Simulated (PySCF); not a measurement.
Computed structure and properties of [Gd(mal)]2+

System: [Gd(mal)]2+ (singlet in the valence; each metal's 4f electrons, 7 of them, lie in its core potential, out of spins and levels); start: template (C2v). Method: PySCF 2.14.0, RKS BP86, Gd lcecp-1-SVP with ECP53, O def2-SVP, C def2-SVP, H def2-SVP; non-relativistic Hamiltonian with scalar-relativistic core potentials where named; density fitting; no spin-orbit coupling.

Input of the relaxation:

```python
mol = gto.M(atom='''
Gd     0.00000     0.00000    -0.89447
O      1.40000    -0.00000     1.14353
O     -1.40000     0.00000     1.14353
C      1.24000    -0.00000     2.40353
C     -1.24000     0.00000     2.40353
C      0.00000     0.00000     3.06353
H      2.17000    -0.00000     3.00353
H     -2.17000     0.00000     3.00353
H      0.00000     0.00000     4.14353''',
    basis={'Gd': 'lcecp-1-SVP', 'O': 'def2-SVP', 'C': 'def2-SVP', 'H': 'def2-SVP'},
    ecp={'Gd': 'lcecp-1-SVP'},
    charge=2, spin=0)
mf = dft.RKS(mol, xc='B88,P86')
mf.grids.atom_grid = (50, 194)  # f atoms: unpruned, at least (60, 302)
mf = mf.density_fit()  # fitting sets: Gd AutoAux, O def2-universal-JKFIT, C def2-universal-JKFIT, H def2-universal-JKFIT
mf.conv_tol = 1e-08; mf.max_cycle = 55
mf.kernel(dm0)  # dm0: converged density of the start geometry
# quasi-Newton relaxation in Cartesian coordinates to a largest gradient under 0.00045 Eh/bohr, steps kept in the point group
```

Run from Python with OMP_NUM_THREADS=2; the lines above give its settings. Where DIIS fails, smearing, a level shift and second-order steps follow.
It took 72 s on 2 threads of Arm Neoverse N1 (shared host), from the converged density of the start.

Course of the relaxation:

```csv
step,energy above end (eV),largest force component within the symmetry (eV/Å)
0,1.6946,5.085
1,0.8931,4.640
2,0.1278,2.347
3,0.0343,0.973
4,0.0040,0.246
5,0.0002,0.050
6,0.0000,0.020
7,0.0000,0.002
```

Relaxed geometry (C2v):

```xyz
9

Gd    0.0000    0.0000   -0.5452
O     1.3180    0.0000    1.0647
O    -1.3180    0.0000    1.0647
C     1.2310    0.0000    2.3812
C    -1.2310    0.0000    2.3812
C     0.0000    0.0000    3.0574
H     2.1981    0.0000    2.9251
H    -2.1981    0.0000    2.9251
H     0.0000    0.0000    4.1594
```

```tsv
contact	Å
Gd1–O2 (mal)	2.081
```

On the finer grid (75, 302):

The HOMO is -16.03 eV. The LUMO is -13.36 eV and the dipole about the centre of mass is 0.42 D. The set of Mulliken populations of Gd1 outside the core potential is s 2.11, p 6.09, d 1.00, f 0.06. The D3(BJ) dispersion energy (not in the energies) is -0.411 eV.

```tsv
atom	Mulliken (e)	Löwdin (e)	spin (e)
Gd1	1.74	1.49	0.00
O2	-0.34	-0.12	0.00
O3	-0.34	-0.12	0.00
C4	0.26	0.25	0.00
C5	0.26	0.25	0.00
C6	-0.06	-0.05	0.00
H7	0.17	0.10	0.00
H8	0.17	0.10	0.00
H9	0.15	0.11	0.00
```

The 4f levels lie in the core potential and are missing. Their spin isn't counted.

On the grid (50, 194), as all that follows. Harmonic modes: a minimum; lowest 156 cm⁻¹ (negative: unstable), highest 3138 cm⁻¹, zero-point energy 1.512 eV.

Taking off one mal (charge -1, singlet; the rest: singlet) in vacuum, both parts rigid, costs 26.44 eV; the small basis without counterpoise inflates it. Most of it is the attraction of opposite charges; other ways to part are cheaper, and one spin state was tried for the rest.

Rigid scan of mal along the line from its metal, all other atoms held (where the atom bridges, its other bond changes as well):

```tsv
distance to the donors' midpoint (Å)	energy (eV)
1.31	1.546
1.41	0.631
1.51	0.144
1.61	0.000
1.71	0.119
1.81	0.429
2.01	1.395
```

One start shape was tried, so this needn't be the lowest isomer.

An lcecp potential fixes the number of 4f electrons, so in runs with it no electron can move into or out of that shell.
